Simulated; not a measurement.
The gradient vanishes at this geometry of C3H10Si (point group Cs).

```xyz
14

C      0.4233    -0.3605     0.4414
C     -0.6748     0.3212    -0.3720
C     -2.0727     0.0081     0.1374
Si     2.1629     0.0057    -0.1618
H      0.2787    -1.4475     0.4311
H      0.3545    -0.0582     1.4932
H     -0.5942     0.0181    -1.4219
H     -0.5185     1.4057    -0.3612
H     -2.1944     0.3333     1.1744
H     -2.8386     0.5075    -0.4612
H     -2.2708    -1.0669     0.1040
H      2.3326    -0.4439    -1.5716
H      3.1753    -0.6914     0.6778
H      2.4369     1.4687    -0.1095
```
Charge 0, spin multiplicity 1.

Problem. A frequency calculation with PBE0/def2-TZVP, restricted follows. What does it show?

Solution. Minimum. Modes (cm⁻¹): 93, 138, 177, 252, 340, 513 (the lowest ones). Another start of this set ends 22.4 kcal/mol lower at this level (C[SiH](C)C; C3v).
